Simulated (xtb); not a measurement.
Cl₆In₂, singlet, geometry from GFN2-xTB (such geometries of metal compounds can be far from the true shape). With GFN0-xTB and ALPB, xtb reports a solvation free energy of exactly zero here, so the results shouldn't be read as showing what acetone does.

The xtb input:
```
$ xtb mol.xyz --gfn 0 --alpb acetone --json

# file mol.xyz
8

In     1.79213589    -0.01152494    -0.00829581
In    -1.79213589     0.01152494     0.00829581
Cl     0.01119462     1.74632090    -0.00771055
Cl     2.77807937    -0.00877940     2.04497948
Cl     2.75891222    -0.02682813    -2.07061025
Cl    -0.01119462    -1.74632090     0.00771055
Cl    -2.75891222     0.02682813     2.07061025
Cl    -2.77807937     0.00877940    -2.04497948
```

### Question
What HOMO-LUMO gap does GFN0-xTB with ALPB(acetone) in xtb give?

### Answer
5.11 eV

### Question
What is the computed partial charges in atom order (GFN0-xTB with ALPB(acetone))?

### Answer
In1 0.45, In2 0.45, Cl3 -0.10, Cl4 -0.18, Cl5 -0.18, Cl6 -0.10, Cl7 -0.18, Cl8 -0.18
